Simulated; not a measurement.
Reaction (redistribution): `CCB(N)S` + `[SH][GeH2][Cl]` → `NB(S)S` + `C[CH2][GeH2][Cl]`

Computed with an electronic-structure code on PBE0-D4/def2-TZVP structures; ΔE is electronic, products minus reactants. CCSD(T)/CBS is the MP2 limit (def2-TZVPP, def2-QZVPP) plus CCSD(T) − MP2 in def2-TZVPP, frozen cores. This one scheme is used for every species. Functionals use def2-TZVPP. B3LYP here is the variant with VWN-RPA as its local correlation; programs differ in this. For Ge outer-core shells are correlated without core-valence functions, which leaves a few kJ/mol of doubt a bond. Scalar relativity is left out up to krypton. Each species was taken in one conformer, which may not be the lowest.

```json
{"level": "LDA (SPW92)", "ΔE (kcal/mol)": "0.9", "difference from CCSD(T)/CBS": "0.9"}
{"level": "B3LYP-D4", "ΔE (kcal/mol)": "1.0", "difference from CCSD(T)/CBS": "1.0"}
{"level": "r2SCAN0-D4", "ΔE (kcal/mol)": "1.1", "difference from CCSD(T)/CBS": "1.1"}
{"level": "BLYP", "ΔE (kcal/mol)": "1.3", "difference from CCSD(T)/CBS": "1.3"}
{"level": "r2SCAN", "ΔE (kcal/mol)": "1.0", "difference from CCSD(T)/CBS": "1.0"}
{"level": "r2SCAN0", "ΔE (kcal/mol)": "1.1", "difference from CCSD(T)/CBS": "1.1"}
{"level": "LC-ωPBE", "ΔE (kcal/mol)": "0.5", "difference from CCSD(T)/CBS": "0.5"}
{"level": "HF/def2-SVP", "ΔE (kcal/mol)": "1.3", "difference from CCSD(T)/CBS": "1.3"}
{"level": "CCSD(T)/def2-SVP", "ΔE (kcal/mol)": "0.1", "difference from CCSD(T)/CBS": "0.1"}
{"level": "HF/CBS(def2)", "ΔE (kcal/mol)": "2.2", "difference from CCSD(T)/CBS": "2.2"}
{"level": "CCSD(T)/CBS", "ΔE (kcal/mol)": "0.0", "difference from CCSD(T)/CBS": "0"}
```

Largest T1 diagnostic among the species: 0.012.

Leaving LDA and LC-ωPBE aside and taking each functional with its dispersion term where it has one, the values, not all of them listed here, spread over 0.9 kcal/mol, from revPBE-D4 to B97M-V. In def2-TZVPP, CCSD(T) changes the Hartree–Fock value by −1.7 kcal/mol (the triples alone add −0.2 kcal/mol) and MP2 changes it by −2.5 kcal/mol.

CCSD(T)/CBS has its own doubt, a few kJ/mol and more with outer-core shells, so smaller differences from it don't rank the levels.

Wall-clock times of runs on species here (6 to 13 atoms): revPBE-D4/def2-TZVPP single point (4 runs), 1.6 to 2.5 s each; PBE0-D4/def2-TZVPP single point (4 runs), 2.8 to 4.2 s each; r2SCAN0-D4/def2-TZVPP single point (4 runs), 4.6 to 6 s each; B97M-V/def2-TZVPP single point (4 runs), 6 to 11 s each; MP2/def2-QZVPP single point (3 runs), 12 to 32 s each; PBE0-D4/def2-TZVP vibrational analysis (4 runs), 61 s to 3.4 min each. They ran on 2 to 4 threads of AMD EPYC 7R13 or Arm Neoverse V1 (where recorded). Some hosts were shared, and the program was a development build.
